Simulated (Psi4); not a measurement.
HO4S (SMILES O=S(=O)([O-])O), charge -1, singlet, at a GFN2-xTB geometry (a gas-phase anion, which may not be bound at this level), with bond 3-2 at 1.6 times its length.

Here is a job for Psi4.
```
memory 2 GB

molecule mol {
-1 1
O     1.389920   -0.281761   -0.581483
S    -0.134456    0.024009    0.020263
O     0.274593   -0.037428    2.321580
O    -0.970632   -1.053488   -0.469618
O    -0.493940    1.335434   -0.483789
H     1.778901   -0.270498    0.286219
}

set {
  basis sto-3g
  reference rks
}

energy('b3lyp')
print_variables()
```

Problem. What does this run give for the number of basis functions, total energy, nuclear repulsion energy?

Solution. 
```json
{
 "number_of_basis_functions": "30",
 "total_energy": "-1380.948886 Ry",
 "nuclear_repulsion_energy": "249.4494 Eh"
}
```

A gas-phase anion may not be bound at this level; its values then depend on the basis.
